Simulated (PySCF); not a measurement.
## Telling isomers of C9H7ClO2 apart by NMR

[PySCF 2.14: GFN2-xTB structure; shielding tensors at PBE0/pcSseg-1 (GIAO); one conformer; no solvent model; fast rotation and ring inversion assumed for equivalent nuclei; relativity neglected]

Scale: TMS for ¹H and ¹³C (reference shieldings calculated alike). Where no couplings were computed, multiplicities follow the n + 1 count of equivalent neighbours, and m marks all less simple cases (inequivalent or close neighbours, rings, F or P nearby). Shifts are as computed. Against solution values, carbons near 30 ppm lie about +3 ppm off and those near 130 ppm about +5 ppm; carbons on Cl a further +6 ppm. Of 1211 compounds with measured shifts, 218 miss one by over three times the rms of a fit or turn the order of signals round; such compounds aren't used in these exercises. Carbons bonded to Cl come out too deshielded.

(1) Tabulate the signals of `Cc1ccc(C=O)cc1C(=O)Cl`, `Cc1c(C=O)cccc1C(=O)Cl` and their relative energies.

(2) What is the quickest way to tell Cc1ccc(C=O)cc1C(=O)Cl from Cc1c(C=O)cccc1C(=O)Cl?

Results:

(1) 
| SMILES | carbon types | δC | δH | E rel. (kcal/mol) |
| --- | --- | --- | --- | --- |
| Cc1ccc(C=O)cc1C(=O)Cl | 4×C 4×CH 1×CH3 | 193.9, 178.2, 157.5, 144.5, 143.1, 139.4, 136.9, 135.8, 27.1 | 10.21 (s, 1H), 9.59 (s, 1H), 8.01 (d, 1H), 7.76 (d, 1H), 2.89 (s, 3H) | 0.0 |
| Cc1c(C=O)cccc1C(=O)Cl | 4×C 4×CH 1×CH3 | 193.6, 178.8, 150.9, 146.9, 141.5, 139.2, 138.0, 131.5, 16.9 | 10.82 (s, 1H), 8.76 (d, 1H), 8.72 (d, 1H), 7.79 (m, 1H), 3.04 (s, 3H) | 4.2 |

Energies are electronic energies at PBE0/pcSseg-1 on these geometries, without zero-point or thermal terms, each for the one conformer computed, which needn't be the lowest.

(2) Both give the same number of carbon signals, with the same numbers of each carbon type, so the positions decide. The first has a methyl carbon on an aromatic ring (CH3) at 27.1 ppm, the second a methyl carbon on an aromatic ring (CH3) at 16.9 ppm. Their most deshielded carbons lie at 193.9 and 193.6 ppm. In the proton spectra the most deshielded non-exchanging signals are 10.21 (s, 1H) and 10.82 (s, 1H).

Run times: of two timed runs behind this (PBE0/pcSseg-1 NMR shielding; inputs of 19 atoms), the shorter needed 98 s of wall time and the longer 3 min, on one thread of Arm Neoverse N1 (where recorded). Some hosts were shared, so the times are rough.
